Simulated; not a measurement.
`FC1(S)OB1Cl` + H₂ → `FC1OB1Cl` + H₂S at 400 K and 1 bar (hydrogenolysis of a C–S bond).

Calculated with an electronic-structure code (gas phase, PBE0-D4/def2-TZVP geometries, no zero-point term in ΔE). CCSD(T)/CBS adds triple-zeta CCSD(T) − MP2 to the extrapolated MP2 energy (def2 sets, frozen cores). This one scheme is used for every species. One conformer a species, not always the lowest.

```tsv
species	CCSD(T)/CBS energy (Eh)	H − E (kJ/mol)	S (J/(mol·K))
`FC1(S)OB1Cl`	-1095.98531	100.4	373.5
H₂	-1.17544	38.0	139.0
`FC1OB1Cl`	-698.21416	96.6	322.4
H₂S	-398.97279	53.4	215.9
```

H − E and S are ideal-gas, rigid-rotor, harmonic terms from PBE0-D4/def2-TZVP, for one conformer and one mirror image of each species. For small species the MP2-based limit differs from directly extrapolated CCSD(T) by up to some mEh (0.8 for H₂); such offsets cancel only in part. 1 Eh = 2625.50 kJ/mol, R = 8.31446 J/(mol·K).

By hand: ΔE, ΔH, ΔS and ΔG.

ΔE = (-698.21416) + (-398.97279) − (-1095.98531) − (-1.17544) = -0.02620 Eh = -68.8 kJ/mol. Δ(H − E) = 96.6 + 53.4 − 100.4 − 38.0 = 11.6, so ΔH = -57.2 kJ/mol. ΔS = 322.4 + 215.9 − 373.5 − 139.0 = 25.8 J/(mol·K). ΔG = -57.2 − 400 × (25.8)/1000 = -67.5 kJ/mol.

By hand: the equilibrium constant, and the temperature at which ΔG would vanish if ΔH and ΔS stayed fixed.

log₁₀ K = −ΔG/(RT ln 10) = 8.8. ΔH and −TΔS have one sign here, so there is no such temperature.

ΔH outweighs TΔS. A doubt of 5 kJ/mol in ΔE shifts log₁₀ K by 0.7 here. Other conformers and mirror images would add mixing entropy, several J/(mol·K) or more a flexible species. These are equilibria of isolated gas molecules and say nothing of rates. Largest T1 diagnostic: 0.014 (customary marks: 0.02 for closed shells, 0.045 for open ones).

Wall times of runs on species here (2 to 7 atoms): PBE0-D4/def2-TZVP relaxation (4 runs), 0.15 s to 2.8 min each; PBE0-D4/def2-TZVP vibrational analysis (4 runs), 0.15 s to 6.5 min each. They ran on 2 to 4 threads (processor not recorded). The program was a development build.
